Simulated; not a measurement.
Reaction (redistribution): `C[O][Al]([NH2])[Cl]` + `[O]=[W]([F])(=[S])[Cl]` → `[NH2][Al]([Cl])[Cl]` + `C[O][W](=[O])([F])=[S]`

Program: an electronic-structure code. Geometries: PBE0-D4/def2-TZVP. ΔE: electronic, gas phase. CCSD(T)/CBS is the MP2 limit (def2-TZVPP, def2-QZVPP) plus CCSD(T) − MP2 in def2-TZVPP, frozen cores. Functionals use def2-TZVPP. def2 core potentials past Kr. For W outer-core shells are correlated without core-valence functions, which leaves a few kJ/mol of doubt a bond. One conformer a species, not always the lowest.

`C[O][Al]([NH2])[Cl]`:

Cartesian coordinates in Å:
```
C -1.173 -0.619 -1.474
O -0.174 -0.579 -0.497
Al 0.350 0.534 0.639
N 1.688 0.146 1.698
Cl -0.593 2.398 0.798
H -0.724 -0.760 -2.463
H -1.847 -1.461 -1.286
H -1.772 0.299 -1.499
H 2.054 0.766 2.400
H 2.192 -0.725 1.685
```

`[O]=[W]([F])(=[S])[Cl]`:

Cartesian coordinates in Å:
```
O 0.631 -1.334 0.928
W -0.036 -0.092 0.000
F -1.480 -0.745 -0.946
S -0.691 1.418 1.335
Cl 1.576 0.752 -1.318
```

`[NH2][Al]([Cl])[Cl]`:

```xyz
6

N    -0.281    0.647    0.752
Al    0.195   -0.449   -0.522
Cl    0.568    0.278   -2.437
Cl    0.391   -2.484   -0.128
H    -0.395    1.640    0.635
H    -0.477    0.367    1.699
```

`C[O][W](=[O])([F])=[S]`:

Z-matrix (Å, degrees):
```
C
W 1 3.088
O 1 1.410 2 20.6
H 1 1.091 2 122.6 3 50.3
H 1 1.092 2 112.7 3 -83.9
H 1 1.092 2 90.3 3 164.3
F 2 1.857 1 119.9 3 -59.7
O 2 1.697 1 113.8 3 73.4
S 2 2.131 1 92.5 3 -175.1
```

```json
{"level": "PBE-D4", "ΔE (kcal/mol)": "-6.7", "difference from CCSD(T)/CBS": "-0.4"}
{"level": "PBE0-D4", "ΔE (kcal/mol)": "-6.9", "difference from CCSD(T)/CBS": "-0.6"}
{"level": "r2SCANh-D4", "ΔE (kcal/mol)": "-6.9", "difference from CCSD(T)/CBS": "-0.6"}
{"level": "ωB97M-V", "ΔE (kcal/mol)": "-7.0", "difference from CCSD(T)/CBS": "-0.7"}
{"level": "BHLYP", "ΔE (kcal/mol)": "-6.8", "difference from CCSD(T)/CBS": "-0.5"}
{"level": "CCSD/def2-SVP", "ΔE (kcal/mol)": "-8.7", "difference from CCSD(T)/CBS": "-2.4"}
{"level": "HF/def2-TZVPP", "ΔE (kcal/mol)": "-8.6", "difference from CCSD(T)/CBS": "-2.3"}
{"level": "SCS-MP2/def2-TZVPP", "ΔE (kcal/mol)": "-4.3", "difference from CCSD(T)/CBS": "2.0"}
{"level": "CCSD/def2-TZVPP", "ΔE (kcal/mol)": "-6.8", "difference from CCSD(T)/CBS": "-0.5"}
{"level": "CCSD/CBS(def2)", "ΔE (kcal/mol)": "-6.6", "difference from CCSD(T)/CBS": "-0.3"}
{"level": "CCSD(T)/CBS", "ΔE (kcal/mol)": "-6.3", "difference from CCSD(T)/CBS": "0"}
```

**Question.** What do rigid-rotor, harmonic-oscillator terms from PBE0-D4/def2-TZVP frequencies (298.15 K, 1 bar) make of the CCSD(T)/CBS value? (Best estimate.)

**Answer.** The program gave: ΔZPE = 0.0 kcal/mol, ΔH = -6.3 kcal/mol, ΔS = -4 J/(mol·K), ΔG = -6.0 kcal/mol. Modes under 50 cm⁻¹ make the entropy rough.

Largest T1 diagnostic among the species: 0.022, so the coupled-cluster value is less sure than usual.

At CCSD(T), def2-SVP lies −2.3 kcal/mol from the extrapolated value and def2-TZVPP −0.1 kcal/mol. Leaving LDA and LC-ωPBE aside and taking each functional with its dispersion term where it has one, the values, not all of them listed here, spread over 2.5 kcal/mol, from ωB97X-V to B2PLYP.

CCSD(T)/CBS has its own doubt, a few kJ/mol and more with outer-core shells, so smaller differences from it don't rank the levels.

Wall-clock times of runs on species here (5 to 10 atoms): LC-wPBE/def2-TZVPP single point (3 runs), 2.1 to 4.2 s each on 4 threads; PBE0-D4/def2-TZVPP single point (4 runs), 2.3 to 5.5 s each on 2 to 4 threads; r2SCANh-D4/def2-TZVPP single point (4 runs), 4.1 to 9 s each on 2 to 4 threads; wB97M-V/def2-TZVPP single point (4 runs), 9 to 20 s each on 2 to 4 threads; PBE0-D4/def2-TZVP relaxation (4 runs), 20 s to 3.2 min each on 2 to 4 threads; CCSD(T)/def2-TZVPP single point (4 runs), 22 s to 11 min each on 2 to 4 threads. They ran on Arm Neoverse V1 or Arm Neoverse V2 (where recorded). Some hosts were shared, and the program was a development build.
